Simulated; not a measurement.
# What each rung costs, and what it gives

Saddle point of CH10BNO, closed shell (CH₅B ([BH2][CH3]) + H₂O + NH₃ → BH₃O ([BH2][OH]) + CH₄ + NH₃; bonds formed: C2–H7, H5–N8; dative contacts that become bonds: B1–O6; bonds broken: B1–C2, H5–O6, H7–N8), PBE0-D4/def2-TZVP structure:

```
14
angstrom
B -0.4443 -1.0754 0.2462
C 0.1152 0.3378 1.3153
H -1.5301 -0.7580 -0.2044
H -0.5020 -1.9078 1.1233
H 0.3646 0.2412 -1.7063
O 0.4908 -1.4046 -0.8218
H -0.0505 0.6699 -0.0564
N 0.0115 1.1127 -1.2945
H 1.0918 -0.0013 1.6652
H 0.1785 1.4387 1.2850
H -0.6349 0.1394 2.0805
H 1.1692 -2.0022 -0.5105
H -0.9062 1.3265 -1.6626
H 0.6465 1.8829 -1.4589
```

Barriers are electronic and count from the start structure reached by relaxing down the imaginary mode.

Basis: as named in each row; cores frozen in the correlated methods. B3LYP uses VWN-RPA correlation. Extrapolation: Hartree–Fock as exp(−7.88 √X), correlation as X^−2.97.

Times are rough, for one single point on 3 threads of a shared host (Intel Xeon).

The estimate by CCSD(T) at an estimated basis limit (MP2 extrapolated from triple and quadruple zeta, plus CCSD(T) − MP2 in triple zeta) is 28.59 kcal/mol.

```tsv
method	basis	time (s)	barrier (kcal/mol)	method less estimate
HF	STO-3G	under 1	71.45	42.86
PBE-D4	STO-3G	under 1	46.80	18.21
SPW92	def2-SVP	under 1	18.04	-10.55
B3LYP-D4	6-31G	under 1	26.19	-2.40
PBE0-D4	def2-SVP	1	25.59	-3.00
PBE-D4	def2-SVP	1	22.65	-5.94
SPW92	def2-TZVPP	2	18.72	-9.87
PBE-D4	def2-TZVPP	3	23.21	-5.38
BLYP-D4	def2-TZVPP	3	25.76	-2.83
B3LYP-D4	def2-TZVPP	3	27.80	-0.79
wB97M-V	def2-SVP	3	27.57	-1.02
BHLYP-D4	def2-TZVPP	3	31.11	2.52
PBE0-D4	def2-TZVPP	4	25.86	-2.73
CAM-B3LYP-D4	def2-TZVPP	4	28.64	0.05
r2SCAN-D4	def2-TZVPP	4	24.80	-3.80
r2SCAN0-D4	def2-TZVPP	5	26.72	-1.87
CCSD(T)	def2-SVP	6	31.09	2.50
B2PLYP	def2-TZVPP	6	28.73	0.14
PBE-QIDH	def2-TZVPP	8	27.74	-0.85
RPA on PBE	def2-TZVPP	8	29.51	0.92
B97M-V	def2-TZVPP	8	28.31	-0.28
wB97M-V	def2-TZVPP	8	28.08	-0.51
wB97X-V	def2-TZVPP	8	28.71	0.12
MP2	def2-QZVPP	33	27.29	-1.30
CCSD(T)	def2-TZVPP	210	29.28	0.69
```

All methods are single points on the PBE0-D4 structures.

The T1 diagnostic stays at or below 0.012.

The step is the kind of ligand exchange by which a precursor binds to a hydroxyl group, or is hydrolysed, in atomic layer deposition of oxides.

Labels in which every atom is bracketed show which atoms are joined, not bond orders.
